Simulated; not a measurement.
Reactions of `[AlH2][O]CS[SiH3]`.

Calculated with an electronic-structure code (gas phase, PBE0-D4/def2-TZVP geometries, no zero-point term in ΔE). CCSD(T)/CBS adds triple-zeta CCSD(T) − MP2 to the extrapolated MP2 energy (def2 sets, frozen cores). This one scheme is used for every species. Functionals use def2-TZVPP. B3LYP here is the variant with VWN-RPA as its local correlation; programs differ in this. One conformer a species, not always the lowest. Close contacts that the SMILES don't draw, and that count in the energies: S···Al 2.50 Å in `[AlH2][O]CS[SiH3]`; S···Al 2.54 Å in `[AlH2][O]CS`.

```tsv
reaction	CCSD(T)/CBS(def2) (kJ/mol)
`[AlH2][O]CS[SiH3]` + `C=C(F)F` → `FC(F)=[CH][AlH2]` + `OCS[SiH3]`	132
`[AlH2][O]CS[SiH3]` + `CCCS` → `CCC[S][AlH2]` + `OCS[SiH3]`	?
`[AlH2][O]CS[SiH3]` + `[CH3][Al]([OH])[OH]` → `[CH3][Al]([OH])[O][SiH3]` + `[AlH2][O]CS`	-54
`[AlH2][O]CS[SiH3]` + CH₃SH → `C[S][AlH2]` + `OCS[SiH3]`	46
```

**Question.** Fill in the missing values. (Estimate.)

**Answer.** The calculation gave: `[AlH2][O]CS[SiH3]` + `CCCS` → `CCC[S][AlH2]` + `OCS[SiH3]`: +43.8 kJ/mol.

Largest T1 diagnostic: 0.013, for `[AlH2][O]CS[SiH3]`.

Wall-clock times of runs on species here (6 to 14 atoms): PBE0-D4/def2-TZVPP single point (11 runs), 0.35 to 4.9 s each; PBE0-D4/def2-TZVP vibrational analysis (8 runs), 7.5 s to 3.9 min each. They ran on 2 to 4 threads of various AMD EPYC, Arm Neoverse and Intel Xeon processors (where recorded). Some hosts were shared with other jobs. The program was a development build.
